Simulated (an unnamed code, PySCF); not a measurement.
C3H11BO2Si (SMILES C[Si](C)(C)B(O)O), singlet, geometry from GFN2-xTB. Base run: CASSCF(4,4)/STO-3G run with PySCF.

PySCF was given this input:
```python
from pyscf import gto, scf, mcscf
import numpy

mol = gto.M(
    atom='''
B     0.71100626   -0.32267683    1.14683010
O     0.32595512   -1.39542745    1.88115621
H     0.81707174   -1.58756550    2.68492242
O     1.75003189    0.46373419    1.52136524
H     2.21426762    0.23650259    2.33192287
Si   -0.29443340    0.12827160   -0.50256437
C     0.78374012    1.00799208   -1.82360258
C    -1.75839714    1.32068038   -0.13545143
C    -1.06613406   -1.40705690   -1.35623450
H     0.19339615    1.31324582   -2.68181078
H     1.25248138    1.89638667   -1.41206422
H     1.57780708    0.36123239   -2.18509349
H    -1.40842545    2.25310472    0.29814868
H    -2.46161114    0.87814904    0.56423454
H    -2.30596082    1.56496771   -1.04042991
H    -1.69888522   -1.95668340   -0.66640566
H    -0.30171725   -2.09252545   -1.71023434
H    -1.67453745   -1.12538010   -2.20988002
''',
    basis='sto-3g',
    verbose=4,
)

mf = scf.RHF(mol)
mf.kernel()
mc = mcscf.CASSCF(mf, 4, 4)
mc.fix_spin_(ss=0.0)
mc.kernel()
occ = numpy.linalg.eigvalsh(mc.fcisolver.make_rdm1(mc.ci, mc.ncas, mc.nelecas))[::-1]
ss = mc.fcisolver.spin_square(mc.ci, mc.ncas, mc.nelecas)[0]
print('natural occupations', occ.round(4), ' <S^2>', round(ss, 4))
```

Programs used: unnamed code, PySCF; a row that names a program was run with it.

Variants of this job, named by their change:

```json
[
 {"change": "base", "ΔE vs base (mEh)": "0.000", "natural occupations": "1.98 1.98 0.02 0.02", "<S^2> of the state": "0.00"},
 {"change": "correction = SC-NEVPT2", "ΔE vs base (mEh)": "-295.0", "natural occupations": "1.98 1.98 0.02 0.02", "<S^2> of the state": "0.00"},
 {"change": "code = unnamed", "ΔE vs base (mEh)": "-5.832", "natural occupations": "-", "<S^2> of the state": "-"},
 {"change": "orbitals = fixed (CASCI)", "ΔE vs base (mEh)": "21.495", "natural occupations": "2.00 2.00 0.00 0.00", "<S^2> of the state": "0.00"},
 {"change": "active space = 4 electrons, 5 orbitals", "ΔE vs base (mEh)": "…", "natural occupations": "…", "<S^2> of the state": "0.00"},
 {"change": "solver = newton", "ΔE vs base (mEh)": "2.616", "natural occupations": "1.99 1.98 0.02 0.01", "<S^2> of the state": "0.00"},
 {"change": "state_average = 2 states", "ΔE vs base (mEh)": "…", "natural occupations": "-", "<S^2> of the state": "-"},
 {"change": "active space = 4 electrons, 3 orbitals", "ΔE vs base (mEh)": "13.720", "natural occupations": "1.99 1.99 0.01", "<S^2> of the state": "0.00"},
 {"change": "conv_tol = 1e-5", "ΔE vs base (mEh)": "0.000", "natural occupations": "1.98 1.98 0.02 0.02", "<S^2> of the state": "0.00"},
 {"change": "active space = 6 electrons, 7 orbitals", "ΔE vs base (mEh)": "…", "natural occupations": "…", "<S^2> of the state": "0.00"},
 {"change": "active space = 6 electrons, 6 orbitals", "ΔE vs base (mEh)": "-15.016", "natural occupations": "1.99 1.98 1.97 0.03 0.02 0.02", "<S^2> of the state": "0.00"}
]
```

Some entries are withheld; supply them.


- active space = 4 electrons, 5 orbitals, ΔE vs base (mEh): -1.529
- active space = 4 electrons, 5 orbitals, natural occupations: 1.98 1.98 0.02 0.02 0.00
- state_average = 2 states, ΔE vs base (mEh): 12.667
- active space = 6 electrons, 7 orbitals, ΔE vs base (mEh): -18.580
- active space = 6 electrons, 7 orbitals, natural occupations: 1.98 1.97 1.97 0.03 0.02 0.02 0.00

Active orbitals are taken around the Fermi level unless the row says otherwise; CASSCF can end in different local minima, and two programs can end on different orbitals. State-averaged rows give the lowest state.
